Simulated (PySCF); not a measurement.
Which level of theory gave which numbers?

C5H4F2.
Geometry (PBE0-D3(BJ)/def2-SVP, Å), atoms numbered from 1 in this order:
```xyz
11
C5H4F2 angstrom
C      2.4028   -0.6923   -0.0631
C      1.2714   -0.2555   -0.0889
C     -0.0727    0.2158   -0.1214
C     -0.3139    1.5349   -0.1829
F     -1.5431    2.0240   -0.2087
C     -1.1882   -0.7908   -0.0732
F     -1.1060   -1.5485    1.0642
H      3.4053   -1.0774   -0.0330
H      0.4618    2.3040   -0.2278
H     -1.1187   -1.4653   -0.9437
H     -2.1597   -0.2744   -0.0970
```

The closed-shell ground state was solved 7 times with PySCF (density fitting, gas phase), always in the def2-SVPD basis (178 functions), with these functionals: B3LYP, BHandHLYP, CAM-B3LYP, LC-wPBE, PBE, PBE0 and wB97X-D.

| row | total energy (Eh) | HOMO (eV) | LUMO (eV) | dipole (D) |
| --- | --- | --- | --- | --- |
| P | -392.1160 | -9.08 | 0.61 | 1.86 |
| Q | -392.0462 | -8.27 | -0.12 | 1.97 |
| R | -392.2499 | -7.09 | -1.41 | 1.85 |
| S | -391.8139 | -6.18 | -2.11 | 1.72 |
| T | -391.8223 | -7.29 | -1.18 | 1.83 |
| U | -391.9972 | -9.88 | 1.07 | 1.91 |
| V | -392.0915 | -8.58 | -0.08 | 1.91 |

**Question.** Which functional belongs to which row?

**Answer.** P = wB97X-D, Q = BHandHLYP, R = B3LYP, S = PBE, T = PBE0, U = LC-wPBE, V = CAM-B3LYP. By rising HOMO–LUMO gap: PBE (GGA) 4.07 eV; B3LYP (global hybrid, 20 % exact exchange) 5.68 eV; PBE0 (global hybrid, 25 % exact exchange) 6.11 eV; BHandHLYP (global hybrid, 50 % exact exchange) 8.15 eV; CAM-B3LYP (range-separated hybrid) 8.50 eV; wB97X-D (range-separated hybrid) 9.69 eV; LC-wPBE (range-separated hybrid) 10.95 eV. Total energies of different functionals aren't bounds to one another; each is stationary for its own functional.

One conformer stands for the species.

Note: wB97X-D ran without an empirical dispersion term, which enters the total energy and its gradient alone.

Wall times with 11 atoms in the input: TDDFT BHandHLYP/def2-SVPD, 65 s; TDDFT LC-wPBE/def2-SVPD, 82 s; TDDFT wB97X-D/def2-SVPD, 84 s; TDDFT PBE0/def2-SVPD, 1.9 min; TDDFT PBE/def2-SVPD, 1.9 min; TDDFT B3LYP/def2-SVPD, 2.3 min; TDDFT CAM-B3LYP/def2-SVPD, 2.3 min. They ran on one thread of Arm Neoverse V1. Each time covers all that its run computed. The hosts were shared with other jobs.
